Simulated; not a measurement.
The francium ion Fr62+, configuration [Ar] 3d7.

Method: scalar-relativistic Kohn-Sham, PBEsol, spin-polarised, spherical densities, finite nucleus; open shells are filled with parallel spins first (spin-orbit coupling, left out, can overturn this in heavy ions); Fermi nuclear charge, rms radius 5.6951 fm; computed with a radial shooting solver on a logarithmic mesh with Libxc functionals.

Energy parts (eV):
| part | energy |
|---|---|
| total | -560311.40 |
| kinetic | 657159.62 |
| electron-nucleus | -1287935.98 |
| Hartree | 77646.13 |
| exchange-correlation | -7181.16 |

Orbitals (lengths in bohr, moments of r in powers of bohr; r(90%) holds 90 % of the orbital's charge):
| orbital | occ. | eigenvalue (eV) | r(90%) |
|---|---|---|---|
| 1s up | 1 | -105489.9 | 0.0273 |
| 1s down | 1 | -105489.5 | 0.0273 |
| 2s up | 1 | -22654.63 | 0.0966 |
| 2s down | 1 | -22638.57 | 0.0965 |
| 2p up | 3 | -19808.85 | 0.0929 |
| 2p down | 3 | -19795.34 | 0.0929 |
| 3s up | 1 | -8362.010 | 0.227 |
| 3s down | 1 | -8343.116 | 0.227 |
| 3p up | 3 | -7546.664 | 0.233 |
| 3p down | 3 | -7528.079 | 0.233 |
| 3d up | 5 | -6848.654 | 0.215 |
| 3d down | 2 | -6825.454 | 0.216 |

The highest occupied level is 3d down at -6825.5 eV. The spin density at the nucleus is -137.2 e/bohr^3 (1s -24.2, 2s -324.7, 3s 211.7). The density falls to 0.001 e/bohr^3 at r = 0.53 bohr. For comparison, the ionisation energy in NIST's Atomic Spectra Database is 6849 eV (theoretical). In exact Kohn-Sham theory the highest level is minus the ionisation energy, but local and semilocal functionals leave it too shallow, through self-interaction and a potential that decays too fast; potentials with the right tail come closer.

Timing: the calculation behind this took 0.14 s of wall time on one thread (processor not recorded).
